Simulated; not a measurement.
Results of a calculation; reference values are marked as such.
Species: Rh2+. Configuration: [Ar] 3d10 4s1.75 4p6 4d7 5p0.25 (fractional occupations, a model configuration). Code: a radial shooting solver on a logarithmic mesh with Libxc functionals. Model: Dirac Kohn-Sham, BLYP, spin-unpolarised, spherical densities, point nucleus; open shells are shared between the two j in proportion to 2j + 1.

X-ray form factor f0, the Fourier transform of the density (f0(0) = 43):

sin(theta)/lambda (1/angstrom)  f0 (electrons)
0.05                                    42.409
0.1                                     40.791
0.15                                    38.497
0.2                                     35.887
0.25                                    33.236
0.3                                     30.722
0.4                                     26.440
0.5                                     23.218
0.6                                     20.820
0.8                                     17.315
1                                       14.431
1.25                                    11.297
1.5                                      8.902
2                                        6.282

Cost: the run behind this took 0.18 s (wall time) on one thread (processor not recorded).
